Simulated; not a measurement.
All-electron atom: the einsteinium ion Es70+ in [Ar] 3d10 4s1 (the NIST ground configuration).

Calculated with a radial shooting solver on a logarithmic mesh with Libxc functionals: scalar-relativistic Kohn-Sham, SCAN, spin-polarised, spherical densities, finite nucleus; open shells are filled with parallel spins first (spin-orbit coupling, left out, can overturn this in heavy ions); meta-GGA in the generalised Kohn-Sham scheme; Fermi nuclear charge, rms radius 5.85 fm (estimated from 0.836 A^(1/3) + 0.57 fm).

Energy parts (eV):
part                       energy
total                  -794235.50
kinetic                 988688.78
electron-nucleus      -1885499.18
Hartree                 112241.33
exchange-correlation     -9666.43

Orbitals (lengths in bohr, moments of r in powers of bohr; <r^-3> diverges for s and p1/2):
orbital  occ.  eigenvalue (eV)  <r^-3>      <r>       <r^4>
1s up       1        -143915.9       -  0.01219   1.311e-07
1s down     1        -143912.8       -  0.01219   1.311e-07
2s up       1        -31501.40       -  0.05101  0.00001708
2s down     1        -31499.86       -  0.05101  0.00001707
2p up       3        -26340.67   65780  0.04856  0.00001679
2p down     3        -26338.84   65770  0.04856  0.00001679
3s up       1        -11377.69       -   0.1297   0.0005547
3s down     1        -11375.57       -   0.1297   0.0005539
3p up       3        -9940.548   17290   0.1345   0.0006779
3p down     3        -9938.056   17290   0.1345   0.0006755
3d up       5        -8884.865    1798   0.1221   0.0005063
3d down     5        -8881.925    1799   0.1221   0.0005043
4s up       1        -5681.349       -   0.2546    0.007371

The highest occupied level is 4s up at -5681.3 eV. The electron density at the nucleus is 1.25e+07 e/bohr^3 (large components only). The density falls to 0.001 e/bohr^3 at r = 0.61 bohr. For comparison, the ionisation energy in NIST's Atomic Spectra Database is 5690 eV (theoretical). In exact Kohn-Sham theory the highest level is minus the ionisation energy, but local and semilocal functionals leave it too shallow, through self-interaction and a potential that decays too fast; potentials with the right tail come closer. The spin density at the nucleus is 73044 e/bohr^3 (1s 217, 2s 102, 3s 160, 4s 72565). Summed over all electrons, <r^2> = 0.4343 bohr^2, which gives a Langevin (diamagnetic) susceptibility term of -0.344 x 10^-6 cm^3/mol.

Empty levels of this run are not shown, since the potential may be unsettled where no density lies.

Time and hardware: the calculation behind this took 0.33 s on one thread (processor not recorded).
